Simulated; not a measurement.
Program: an electronic-structure code.

input.yaml

```yaml
crystal:
  periodic: [false, false, false]
  atoms:
    - { symbol: C, position_ang: [-2.216687, -0.904253, -0.314502] }
    - { symbol: Si, position_ang: [-0.813124, -0.668744, 0.902133] }
    - { symbol: C, position_ang: [0.322868, 0.713239, 0.345717] }
    - { symbol: C, position_ang: [-0.080703, 2.124067, 0.796258] }
    - { symbol: C, position_ang: [1.419271, 0.535605, -0.408082] }
    - { symbol: Si, position_ang: [2.080481, -1.071923, -1.075752] }
    - { symbol: H, position_ang: [-2.89038, -1.699987, 0.014802] }
    - { symbol: H, position_ang: [-2.807326, 0.009638, -0.419529] }
    - { symbol: H, position_ang: [-1.841594, -1.173548, -1.305311] }
    - { symbol: H, position_ang: [-0.06717, -1.89896, 1.02269] }
    - { symbol: H, position_ang: [-1.357878, -0.329916, 2.195777] }
    - { symbol: H, position_ang: [0.614227, 2.879622, 0.409312] }
    - { symbol: H, position_ang: [-1.093328, 2.373804, 0.445202] }
    - { symbol: H, position_ang: [-0.095035, 2.195927, 1.894074] }
    - { symbol: H, position_ang: [1.994827, 1.433382, -0.669506] }
    - { symbol: H, position_ang: [3.053303, -0.794036, -2.103101] }
    - { symbol: H, position_ang: [2.720279, -1.842544, -0.035049] }
    - { symbol: H, position_ang: [1.020671, -1.870172, -1.643234] }
basis:
  gaussian: { orbitals: STO-3G }
hamiltonian:
  xc: r2scanh
neb:
  order_check: false
  images: 9
  f_tol: 0.05
  max_iterations: 8
  max_displacement: 0.5
  optimiser: fire
  final_atoms:
    - { symbol: C, position_ang: [-2.1977111, -0.98322916, -0.14692365] }
    - { symbol: Si, position_ang: [-0.73379712, -0.6589113, 0.97479019] }
    - { symbol: C, position_ang: [0.32086667, 0.7361024, 0.30257876] }
    - { symbol: C, position_ang: [-0.09928655, 2.14948777, 0.72940572] }
    - { symbol: C, position_ang: [1.37256128, 0.56438379, -0.51365508] }
    - { symbol: Si, position_ang: [2.03915601, -1.04679775, -1.16758925] }
    - { symbol: H, position_ang: [-2.82032833, -1.79108881, 0.24700631] }
    - { symbol: H, position_ang: [-2.82725084, -0.09506399, -0.24517927] }
    - { symbol: H, position_ang: [-1.87175609, -1.27262908, -1.14928742] }
    - { symbol: H, position_ang: [0.05856404, -1.8603621, 1.09191414] }
    - { symbol: H, position_ang: [-1.21179182, -0.29062696, 2.28670984] }
    - { symbol: H, position_ang: [0.54848606, 2.91078686, 0.27722017] }
    - { symbol: H, position_ang: [-1.1374588, 2.35694198, 0.42850154] }
    - { symbol: H, position_ang: [-0.0540491, 2.25921431, 1.82328491] }
    - { symbol: H, position_ang: [1.90413389, 1.46804912, -0.83992457] }
    - { symbol: H, position_ang: [2.75945466, -1.76538929, -0.1423852] }
    - { symbol: H, position_ang: [0.97064464, -1.89086528, -1.64539888] }
    - { symbol: H, position_ang: [2.94226448, -0.77880148, -2.25916927] }
  initial_path:
    images:
      - { positions_ang: [[-2.216687, -0.904253, -0.314502], [-0.813124, -0.668744, 0.902133], [0.322868, 0.713239, 0.345717], [-0.080703, 2.124067, 0.796258], [1.419271, 0.535605, -0.408082], [2.080481, -1.071923, -1.075752], [-2.89038, -1.699987, 0.014802], [-2.807326, 0.009638, -0.419529], [-1.841594, -1.173548, -1.305311], [-0.06717, -1.89896, 1.02269], [-1.357878, -0.329916, 2.195777], [0.614227, 2.879622, 0.409312], [-1.093328, 2.373804, 0.445202], [-0.095035, 2.195927, 1.894074], [1.994827, 1.433382, -0.669506], [3.053303, -0.794036, -2.103101], [2.720279, -1.842544, -0.035049], [1.020671, -1.870172, -1.643234]] }
      - { positions_ang: [[-2.203913, -0.93568179, -0.28234007], [-0.81754716, -0.6603523, 0.92444555], [0.31117462, 0.71284113, 0.33564174], [-0.06482756, 2.12311253, 0.78640797], [1.40528843, 0.53020899, -0.43390066], [2.07670073, -1.05793698, -1.10957163], [-2.88018613, -1.71620946, 0.06224829], [-2.80017972, -0.01509233, -0.41273411], [-1.83499657, -1.21383826, -1.25911348], [-0.0594239, -1.88707965, 1.08249122], [-1.36687148, -0.29062196, 2.22044396], [0.6134036, 2.87825901, 0.39536759], [-1.103636, 2.37595008, 0.44205441], [-0.08206461, 2.19922843, 1.8879076], [1.97914836, 1.41974581, -0.70521465], [3.14833235, -0.82797615, -1.89392301], [2.48224085, -1.9126996, -0.1363195], [1.16005918, -1.7106565, -1.85199222]] }
      - { positions_ang: [[-2.191139, -0.96711059, -0.25017815], [-0.82197032, -0.65196059, 0.94675809], [0.29948123, 0.71244326, 0.32556649], [-0.04895213, 2.12215806, 0.77655794], [1.39130587, 0.52481297, -0.45971932], [2.07292046, -1.04395096, -1.14339125], [-2.86999227, -1.73243191, 0.10969458], [-2.79303343, -0.03982266, -0.40593921], [-1.82839913, -1.25412853, -1.21291595], [-0.0516778, -1.8751993, 1.14229245], [-1.37586495, -0.25132792, 2.24511093], [0.6125802, 2.87689602, 0.38142318], [-1.11394401, 2.37809616, 0.43890681], [-0.06909421, 2.20252985, 1.88174119], [1.96346972, 1.40610963, -0.74092331], [3.24336171, -0.86191629, -1.68474503], [2.24420269, -1.98285521, -0.23758999], [1.29944737, -1.55114099, -2.06075044]] }
      - { positions_ang: [[-2.17836499, -0.99853938, -0.21801622], [-0.82639348, -0.64356889, 0.96907064], [0.28778785, 0.71204539, 0.31549123], [-0.03307669, 2.12120359, 0.76670791], [1.3773233, 0.51941696, -0.48553799], [2.06914019, -1.02996493, -1.17721088], [-2.8597984, -1.74865437, 0.15714087], [-2.78588715, -0.06455299, -0.39914432], [-1.8218017, -1.29441879, -1.16671843], [-0.0439317, -1.86331894, 1.20209367], [-1.38485843, -0.21203388, 2.26977789], [0.6117568, 2.87553303, 0.36747877], [-1.12425201, 2.38024223, 0.43575922], [-0.05612382, 2.20583128, 1.87557479], [1.94779108, 1.39247344, -0.77663196], [3.33839106, -0.89585644, -1.47556704], [2.00616454, -2.05301081, -0.33886049], [1.43883555, -1.39162549, -2.26950866]] }
      - { positions_ang: [[-2.16559099, -1.02996818, -0.1858543], [-0.83081664, -0.63517719, 0.99138318], [0.27609447, 0.71164752, 0.30541597], [-0.01720125, 2.12024912, 0.75685788], [1.36334073, 0.51402095, -0.51135665], [2.06535992, -1.01597891, -1.2110305], [-2.84960454, -1.76487682, 0.20458716], [-2.77874087, -0.08928333, -0.39234942], [-1.81520427, -1.33470905, -1.12052091], [-0.03618559, -1.85143859, 1.2618949], [-1.3938519, -0.17273984, 2.29444486], [0.6109334, 2.87417004, 0.35353435], [-1.13456002, 2.38238831, 0.43261162], [-0.04315343, 2.20913271, 1.86940838], [1.93211244, 1.37883725, -0.81234062], [3.43342042, -0.92979659, -1.26638905], [1.76812638, -2.12316642, -0.44013099], [1.57822374, -1.23210999, -2.47826688]] }
      - { positions_ang: [[-2.15281699, -1.06139697, -0.15369237], [-0.8352398, -0.62678548, 1.01369573], [0.26440108, 0.71124965, 0.29534072], [-0.00132582, 2.11929465, 0.74700785], [1.34935816, 0.50862494, -0.53717531], [2.06157965, -1.00199289, -1.24485013], [-2.83941067, -1.78109928, 0.25203345], [-2.77159458, -0.11401366, -0.38555453], [-1.80860683, -1.37499932, -1.07432338], [-0.02843949, -1.83955824, 1.32169612], [-1.40284538, -0.13344579, 2.31911182], [0.61011, 2.87280705, 0.33958994], [-1.14486802, 2.38453439, 0.42946403], [-0.03018304, 2.21243413, 1.86324198], [1.9164338, 1.36520106, -0.84804927], [3.52844977, -0.96373674, -1.05721106], [1.53008823, -2.19332202, -0.54140149], [1.71761192, -1.07259448, -2.6870251]] }
      - { positions_ang: [[-2.16179581, -1.04576341, -0.15233863], [-0.81495127, -0.63321065, 1.00591462], [0.2756942, 0.7162202, 0.29678833], [-0.02091796, 2.12533327, 0.74348742], [1.35399879, 0.51977671, -0.53247126], [2.05709493, -1.01095386, -1.22939795], [-2.83559421, -1.78309719, 0.25102802], [-2.78272583, -0.11022372, -0.35747948], [-1.82123668, -1.35452527, -1.08931619], [-0.01103879, -1.84371901, 1.27573973], [-1.36463467, -0.16488203, 2.31263143], [0.59778521, 2.88040301, 0.32711599], [-1.14338618, 2.37901591, 0.42927153], [-0.03495625, 2.22179017, 1.85525056], [1.91397382, 1.38577068, -0.84642433], [3.37465075, -1.12406725, -0.87424589], [1.41819951, -2.13283067, -0.76220097], [1.96254243, -1.01383588, -2.60145393]] }
      - { positions_ang: [[-2.17077463, -1.03012985, -0.15098488], [-0.79466273, -0.63963581, 0.99813351], [0.28698732, 0.72119075, 0.29823594], [-0.04051011, 2.1313719, 0.73996699], [1.35863941, 0.53092848, -0.52776722], [2.0526102, -1.01991483, -1.21394577], [-2.83177774, -1.78509509, 0.25002259], [-2.79385708, -0.10643379, -0.32940442], [-1.83386653, -1.33405122, -1.104309], [0.00636192, -1.84787979, 1.22978333], [-1.32642396, -0.19631826, 2.30615103], [0.58546043, 2.88799897, 0.31464203], [-1.14190433, 2.37349742, 0.42907903], [-0.03972946, 2.2311462, 1.84725915], [1.91151384, 1.40634029, -0.84479939], [3.22085173, -1.28439776, -0.69128072], [1.30631079, -2.07233932, -0.98300044], [2.20747295, -0.95507728, -2.51588277]] }
      - { positions_ang: [[-2.17975345, -1.01449628, -0.14963114], [-0.77437419, -0.64606098, 0.99035241], [0.29828043, 0.7261613, 0.29968355], [-0.06010226, 2.13741052, 0.73644657], [1.36328003, 0.54208025, -0.52306317], [2.04812547, -1.02887581, -1.1984936], [-2.82796127, -1.787093, 0.24901717], [-2.80498834, -0.10264386, -0.30132937], [-1.84649638, -1.31357718, -1.11930181], [0.02376263, -1.85204056, 1.18382693], [-1.28821324, -0.22775449, 2.29967063], [0.57313564, 2.89559493, 0.30216808], [-1.14042249, 2.36797894, 0.42888653], [-0.04450268, 2.24050224, 1.83926774], [1.90905385, 1.4269099, -0.84317445], [3.06705271, -1.44472827, -0.50831555], [1.19442208, -2.01184798, -1.20379992], [2.45240346, -0.89631868, -2.4303116]] }
      - { positions_ang: [[-2.18873227, -0.99886272, -0.14827739], [-0.75408565, -0.65248614, 0.9825713], [0.30957355, 0.73113185, 0.30113115], [-0.0796944, 2.14344914, 0.73292614], [1.36792066, 0.55323202, -0.51835912], [2.04364074, -1.03783678, -1.18304142], [-2.8241448, -1.78909091, 0.24801174], [-2.81611959, -0.09885392, -0.27325432], [-1.85912624, -1.29310313, -1.13429462], [0.04116334, -1.85620133, 1.13787054], [-1.25000253, -0.25919073, 2.29319024], [0.56081085, 2.90319089, 0.28969412], [-1.13894064, 2.36246046, 0.42869404], [-0.04927589, 2.24985827, 1.83127632], [1.90659387, 1.44747951, -0.84154951], [2.91325368, -1.60505878, -0.32535037], [1.08253336, -1.95135663, -1.4245994], [2.69733397, -0.83756008, -2.34474044]] }
      - { positions_ang: [[-2.1977111, -0.98322916, -0.14692365], [-0.73379712, -0.6589113, 0.97479019], [0.32086667, 0.7361024, 0.30257876], [-0.09928655, 2.14948777, 0.72940572], [1.37256128, 0.56438379, -0.51365508], [2.03915601, -1.04679775, -1.16758925], [-2.82032833, -1.79108881, 0.24700631], [-2.82725084, -0.09506399, -0.24517927], [-1.87175609, -1.27262908, -1.14928742], [0.05856404, -1.8603621, 1.09191414], [-1.21179182, -0.29062696, 2.28670984], [0.54848606, 2.91078686, 0.27722017], [-1.1374588, 2.35694198, 0.42850154], [-0.0540491, 2.25921431, 1.82328491], [1.90413389, 1.46804912, -0.83992457], [2.75945466, -1.76538929, -0.1423852], [0.97064464, -1.89086528, -1.64539888], [2.94226448, -0.77880148, -2.25916927]] }
  n_images: 5
```

Command:

```bash
$ dft run input.yaml --threads 1 --pin off --max-ram 2048MiB --backend cpu --events-out ev --progress --plain --runs-dir out
```

Q: What does the program answer?

A: The program refused the input.

```
Error: YAML parse error: error: line 65 column 3: unknown field `n_images`, expected one of images, spring, climbing, order_check, relax_end_points, f_tol, exx_force_gate, max_iterations, max_displacement, density_extrapolation, optimiser, initial_path, freeze_fraction, magnetization_jump, magnetization_bend, levels_near_fermi, parallel_images, constraints, final_atoms
  --> <input>:65:3
   |
63 |       - { positions_ang: [[-2.18873227, -0.99886272, -0.14827739], …
64 |       - { positions_ang: [[-2.1977111, -0.98322916, -0.14692365], […
65 |   n_images: 5
   |   ^ unknown field `n_images`, expected one of images, spring, climbing, order_check, relax_end_points, f_tol, exx_force_gate, max_iterations, max_displacement, density_extrapolation, optimiser, initial_path, freeze_fraction, magnetization_jump, magnetization_bend, levels_near_fermi, parallel_images, constraints, final_atoms
```

Cost: the r2SCANh/STO-3G path search behind this (18 atoms in its input) lasted 0.03 s of wall time on one thread of Arm Neoverse V1. The host was shared, so the time is rough. The program was a development build.
